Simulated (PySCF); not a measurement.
**Which functional comes closest?**

Molecule: `[BH3-][PH+](C)C`, C2H10BP.

Atom-mapped SMILES (the numbers label the heavy atoms): `[BH3-:1][PH+:2]([CH3:3])[CH3:4]` (H(Xn): hydrogen on atom n).

Geometry PBE0-D3(BJ)/def2-SVP throughout; GIAO in PySCF 2.14.0 with density-fitted response routines, gas phase, one conformer, non-relativistic; equivalent atoms averaged; basis pcSseg-2.

Reference values (measured; O. Kühl, Phosphorus-31 NMR Spectroscopy, Springer 2008, chapter 6 (publisher's sample)): δ(P2) = -30.8 ppm vs 85 % H3PO4. Computed shifts are taken against H3PO4, calculated as an isolated molecule at each level.

Q: How do the functionals WP04, B97-2, BHandHLYP, CAM-B3LYP, wB97X-D, LC-wPBE perform against the reference? Times are CPU seconds on 1 thread of an x86-64 server CPU, shared host.

A: 
| functional | kind | P2 | abs. error P | core-s |
| --- | --- | --- | --- | --- |
| WP04 | global hybrid | -5.6 | 25.2 | 58 |
| B97-2 | global hybrid | -34.7 | 3.9 | 74 |
| BHandHLYP | global hybrid | -27.1 | 3.7 | 66 |
| CAM-B3LYP | range-separated hybrid | -32.9 | 2.1 | 84 |
| wB97X-D | range-separated hybrid | -39.7 | 8.9 | 73 |
| LC-wPBE | range-separated hybrid | -53.5 | 22.7 | 120 |

For 31P the closest is CAM-B3LYP (2.1 ppm) and the furthest WP04 (25.2 ppm). One molecule is a small sample, and vibrational and solvent effects are absent from the calculation.
